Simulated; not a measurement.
**CH4F2OSi: structure from calculated spectroscopic constants**

These gas-phase data were calculated for one isomer of CH4F2OSi at r2SCAN-D4/def2-SVP (harmonic, unscaled wavenumbers; equilibrium rotational constants with average atomic masses):

| Item | Value |
| --- | --- |
| rotational constants | 3.888, 3.625, 3.553 GHz |
| all wavenumbers above 1500 cm⁻¹ | 3891, 3162, 3161, 3053 |
| dipole moment | 1.26 D (PBE0/def2-TZVPD) |

Candidates:

(1) `C[Si](O)(F)F`, a singlet
(2) `CO[SiH](F)F`, a singlet

Which candidate do the data belong to?

Candidate (1). The band at 3891 cm⁻¹ lies where the O–H stretch is expected; (2) has no mode between 3300 and 4000 cm⁻¹.

The same quantities for all candidates:

```
     rotational constants (GHz)  wavenumbers above 1500 cm⁻¹  dipole (D)  E above the lowest, r2SCAN-D4/def2-SVP (kcal/mol)
(1)         3.888, 3.625, 3.553       3891, 3162, 3161, 3053        1.26                                                0.0
(2)         5.639, 3.167, 2.554       3145, 3107, 3015, 2375        1.43                                               24.8
```

Each candidate is one conformer. Programs: an electronic-structure code.

Cost: 6 timed runs behind this (inputs of 9 atoms) needed 29 s to 7.2 min of wall time each (median 55 s), on one thread of AMD EPYC (Zen 3). Launch command: `dft run input.yaml --threads 1 --pin off --max-ram 2610MiB --events-out events.jsonl --progress --plain --runs-dir runs`. The hosts were shared, and the program was a development build.
